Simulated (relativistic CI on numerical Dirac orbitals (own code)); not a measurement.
Calculated at this level of theory: Dirac-Coulomb-Breit CI, orbitals from a KLI potential per configuration, model QED (radiative potential, 1s self-energy scaled to tabulated hydrogen-like ionisation energies), unscaled Slater integrals (own radial code, finite nucleus).

The strongest absorption lines from the ground level of an ion, among the configurations computed and to levels below about 2080 eV (vacuum wavelength in Å, gf): 9.9840 (0.0003), 15.493 (2.2), 17.334 (0.77).

Task: Which ion is it?
A. Nh81+
B. Md71+
C. Bh75+
D. Md69+

Result: D. Md69+ has 32 electrons and the ground level 4s2 4p2 3P_0; the strongest line goes to 4s2 4p 4d 3D°_1. The pattern of lines fixes the number of electrons, and along that sequence the line energies rise steadily with the charge (about as its square where n changes within one kind of shell, about linearly where n is kept but much faster in heavy ions where fine structure, which grows about as Z⁴, sets the gap, and irregularly where shells cross), which fixes Z. Configurations outside the model, such as inner-shell arrays, can give stronger lines. At this charge energies of transitions that change n are usually good to better than 1 %, and those within a shell (Δn = 0) to a few per cent.

LS names give the leading component of a level, which can be under half, so a name can repeat, a term be missing and a line seem to break the LS rules.

The run behind this took 1 s of wall time on one thread (processor not recorded).
